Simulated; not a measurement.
The gradient vanishes at this geometry of SeCl4 (point group Cs).

```xyz
5

Se     0.1530     0.3218     0.1082
Cl    -0.0392    -0.3512     2.2721
Cl     2.1291    -0.3512    -0.7943
Cl    -1.3868     1.6754    -0.9806
Cl    -0.8560    -1.4249    -0.6053
```
Charge 0, spin multiplicity 1.

Task: Minimum or saddle, according to PBE0-D3(BJ)/def2-TZVP, restricted?

Result: First-order saddle, 64i cm⁻¹. Harmonic wavenumbers (cm⁻¹): 64i, 42, 137, 178, 187, 298, 316, 318, 415. The lowest imaginary mode moves mainly Cl4, Cl3, Cl2. Stepping along it and relaxing lowers the energy by 32.82 kJ/mol: the bonds are kept, in a shape that is four-coordinate with largest angles of 176° and 102° (that point against this one: Cl–Se 2.14/2.32 against 2.14/2.27/2.32 Å; sorted bond angles differing by up to 52°), and the point group is then C2v (minimum). The finite-difference Hessian keeps the D3 coordination weights fixed.
